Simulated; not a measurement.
Reactions of `[NH2][GeH]([Cl])[Cl]`.

Calculated with an electronic-structure code (gas phase, PBE0-D4/def2-TZVP geometries, no zero-point term in ΔE). CCSD(T)/CBS is the MP2 limit (def2-TZVPP, def2-QZVPP) plus CCSD(T) − MP2 in def2-TZVPP, frozen cores. This one scheme is used for every species, atoms too. For atomizations the MP2-based limit and the directly extrapolated one differ by several kJ/mol either way, and by 10 to 25 for some Ge, Se and Sn compounds, so smaller differences from it don't rank the levels. DFT in def2-TZVPP. No spin–orbit coupling; open shells (•) take unrestricted orbitals. Spin–orbit coupling would lower the free atoms: a little for Cl; clearly for Ge. Elements past krypton have def2 core potentials. For Ge, In, Te outer-core shells are correlated without core-valence functions, so the limit isn't a true one: a few kJ/mol of doubt a bond, and 10 to 20 or more in all where bonds break to atoms. Scalar relativity is left out up to krypton. Each species was taken in one conformer, which may not be the lowest.

```json
{"reaction": "`[NH2][GeH]([Cl])[Cl]` + H–F → `[NH2][GeH]([F])[Cl]` + HCl", "CCSD(T)/CBS(def2) (eV)": "0.04"}
{"reaction": "`[NH2][GeH]([Cl])[Cl]` + `CC[SiH2][TeH]` → `[CH3][GeH]([NH2])[Cl]` + `ClC[SiH2][TeH]`", "CCSD(T)/CBS(def2) (eV)": "0.94"}
{"reaction": "`[NH2][GeH]([Cl])[Cl]` → Cl₂ + `[NH2][GeH]`", "CCSD(T)/CBS(def2) (eV)": "?"}
{"reaction": "`[NH2][GeH]([Cl])[Cl]` → 2 Cl• + Ge• + 3 H• + N•", "CCSD(T)/CBS(def2) (eV)": "21.94"}
{"reaction": "`[NH2][GeH]([Cl])[Cl]` + CH₃OH → `C[O][GeH]([NH2])[Cl]` + HCl", "CCSD(T)/CBS(def2) (eV)": "0.31"}
{"reaction": "`[NH2][GeH]([Cl])[Cl]` + `[SiH3][GeH3]` → `[NH2][GeH2][Cl]` + `Cl[SiH2][GeH3]`", "CCSD(T)/CBS(def2) (eV)": "?"}
{"reaction": "`[NH2][GeH]([Cl])[Cl]` + `C[NH][In]([CH3])[Cl]` → `C[NH][GeH]([Cl])[Cl]` + `[CH3][In]([NH2])[Cl]`", "CCSD(T)/CBS(def2) (eV)": "-0.12"}
{"reaction": "`[NH2][GeH]([Cl])[Cl]` + `CNC(N)=O` → `[CH3][Ge]([NH2])([Cl])[Cl]` + `NC(N)=O`", "CCSD(T)/CBS(def2) (eV)": "?"}
{"reaction": "`[NH2][GeH]([Cl])[Cl]` + `C[NH][Ge]([NH]C)([NH]C)[O]C` → `C[O][GeH]([NH2])[Cl]` + `C[NH][Ge]([Cl])([NH]C)[NH]C`", "CCSD(T)/CBS(def2) (eV)": "-0.08"}
{"reaction": "`[NH2][GeH]([Cl])[Cl]` → `[Cl][Ge][Cl]` + NH₃", "CCSD(T)/CBS(def2) (eV)": "0.59"}
```

Task: Fill in the missing values. (Estimate.)

Result: The calculation gave: `[NH2][GeH]([Cl])[Cl]` → Cl₂ + `[NH2][GeH]`: +4.25 eV; `[NH2][GeH]([Cl])[Cl]` + `[SiH3][GeH3]` → `[NH2][GeH2][Cl]` + `Cl[SiH2][GeH3]`: -0.21 eV; `[NH2][GeH]([Cl])[Cl]` + `CNC(N)=O` → `[CH3][Ge]([NH2])([Cl])[Cl]` + `NC(N)=O`: -0.79 eV.

Largest T1 diagnostic: 0.015, for `[NH2][GeH]`.

Wall times of runs on species here (2 to 24 atoms): PBE0-D4/def2-TZVPP single point (24 runs), 0.15 to 11 s each on 2 to 6 threads, plus one NVIDIA H100 GPU for 3 of the runs; MP2/def2-QZVPP single point (17 runs), 5.5 to 49 s each on 2 to 6 threads, plus one NVIDIA H100 GPU for 4 of the runs; PBE0-D4/def2-TZVP relaxation (24 runs), 0.65 s to 1.7 min each on 2 to 6 threads, plus one NVIDIA H100 GPU for 4 of the runs; PBE0-D4/def2-TZVP vibrational analysis (17 runs), 1.2 s to 6 min each on 2 to 4 threads. They ran on various AMD EPYC, Arm Neoverse and Intel Xeon processors (where recorded). Some hosts and some GPUs were shared, so the times are rough. The program was a development build.
